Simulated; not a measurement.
Gas-phase electronic energies from the program, PBE0-D4/def2-TZVP geometries. CCSD(T)/CBS adds triple-zeta CCSD(T) − MP2 to the extrapolated MP2 energy (def2 sets, frozen cores). DFT in def2-TZVPP. HSE06 is defined as in plane-wave codes. For Br, Se outer-core shells are correlated without core-valence functions, which leaves a few kJ/mol of doubt a bond. Scalar relativity is left out up to krypton. Each species was taken in one conformer, which may not be the lowest.

Consider the formal exchange of groups at the Al–Se bond: `[F][AlH][SeH]` + `BrC1CO1` → `[F][AlH][Br]` + `[SeH]C1CO1`.

```json
{"level": "r2SCAN-D4", "ΔE (kJ/mol)": "-39.6"}
{"level": "r2SCANh-D4", "ΔE (kJ/mol)": "-40.7"}
{"level": "r2SCAN0-D4", "ΔE (kJ/mol)": "-42.3"}
{"level": "PBE", "ΔE (kJ/mol)": "-34.7"}
{"level": "r2SCAN0", "ΔE (kJ/mol)": "-42.1"}
{"level": "HSE06", "ΔE (kJ/mol)": "-38.9"}
{"level": "HF/def2-QZVPP", "ΔE (kJ/mol)": "-51.8"}
{"level": "SCS-MP2/def2-QZVPP", "ΔE (kJ/mol)": "-46.2"}
```

(1) What does CCSD(T)/CBS give? (Best estimate.)

Largest T1 diagnostic among the species: 0.011.

## Answers

(1) The program gave: -43.7 kJ/mol. The listed levels differ from it by 4.1, 3.0, 1.4, 9.0, 1.6, 4.8, -8.1, -2.5 kJ/mol.

From PBE to PBE0 (25 % exact exchange), in def2-TZVPP and without D4, ΔE moves by −4.4 kJ/mol. Leaving LDA and LC-ωPBE aside and taking each functional with its dispersion term where it has one, the values, not all of them listed here, spread over 11.2 kJ/mol, from BHLYP-D4 to PBE-D4.

CCSD(T)/CBS has its own doubt, a few kJ/mol and more with outer-core shells, so smaller differences from it don't rank the levels.

Wall-clock times of runs on species here (4 to 8 atoms): PBE-D4/def2-TZVPP single point (4 runs), 0.55 to 2.6 s each; LC-wPBE/def2-TZVPP single point (2 runs), 1.4 to 2.8 s each; MP2/def2-QZVPP single point (4 runs), 2.8 to 20 s each; PBE0-D4/def2-TZVP vibrational analysis (4 runs), 14 s to 1.9 min each. They ran on 2 threads of various AMD EPYC and Arm Neoverse processors (where recorded). Some hosts were shared, so the times are rough. The program was a development build.
